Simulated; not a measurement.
The pair A = H2S (SMILES S) (first 3 atoms), B = CH4O (SMILES CO); geometry from B3LYP-D3(BJ)/def2-TZVP. In this arrangement the sulfur faces the methyl carbon on the side opposite the oxygen, and there is no O–H···S or S–H···O hydrogen bond; the hydrogen-bonded pair binds more strongly.
(charge 0, multiplicity 1):
```xyz
9

S      0.0804     1.4955    -0.1962
H      1.2980     0.9304    -0.2127
H     -0.5319     0.3249    -0.4357
C      0.1589     0.1052     3.2580
O      0.2464    -0.5557     4.5139
H     -0.8575     0.4458     3.0354
H      0.4489    -0.6192     2.4988
H      0.8366     0.9625     3.1897
H     -0.0066     0.0634     5.2055
```

Frozen-core correlation. MP2 and its Hartree–Fock in aug-cc-pV(Q+d)Z, aug-cc-pV(T+d)Z are density fitted.

Codes used: unnamed code (Gaussian basis) for Hartree–Fock, density functionals and correlated methods. Each number belongs to the level named beside it.

The counterpoise-corrected interaction energy is E(AB) − E(A in the pair's basis) − E(B in the pair's basis). Total energies (hartree):

```tsv
level	AB	A in the pair's basis	B in the pair's basis
HF/aug-cc-pV(T+d)Z	-513.8070581	-398.7158663	-115.0919189
MP2/aug-cc-pV(T+d)Z	-514.4414198	-398.9111655	-115.5289392
HF/aug-cc-pV(Q+d)Z	-513.8178712	-398.7192052	-115.0993954
MP2/aug-cc-pV(Q+d)Z	-514.4921877	-398.9278791	-115.5629114
MP2/aug-cc-pV(D+d)Z	-514.2825643	-398.8594758	-115.4220058
CCSD(T)/aug-cc-pV(D+d)Z	-514.3454147	-398.8885562	-115.4557818
```

**Question.** Work out the counterpoise-corrected interaction energy at the basis-set limit: extrapolate the MP2 correlation part as X⁻³, take Hartree–Fock from the larger set, and add the CCSD(T) − MP2 difference of aug-cc-pV(D+d)Z.

**Answer.** 
1. Differences (1 hartree = 627.509 kcal/mol): HF/aug-cc-pV(T+d)Z 0.456; MP2/aug-cc-pV(T+d)Z -0.825; HF/aug-cc-pV(Q+d)Z 0.458; MP2/aug-cc-pV(Q+d)Z -0.877; MP2/aug-cc-pV(D+d)Z -0.679; CCSD(T)/aug-cc-pV(D+d)Z -0.676.
2. Correlation parts, MP2 less HF: -1.281 in aug-cc-pV(T+d)Z (X = 3), -1.335 in aug-cc-pV(Q+d)Z (X = 4).
3. Limit (4³·(-1.335) − 3³·(-1.281))/(4³ − 3³) = -1.373; with HF/aug-cc-pV(Q+d)Z it gives -0.915.
4. CCSD(T) less MP2 in aug-cc-pV(D+d)Z: 0.004.
Result: -0.91 kcal/mol, against -0.83 at MP2/aug-cc-pV(T+d)Z. It is an estimate of this method's limit, not of the exact value.

The program is a code for electronic structure.
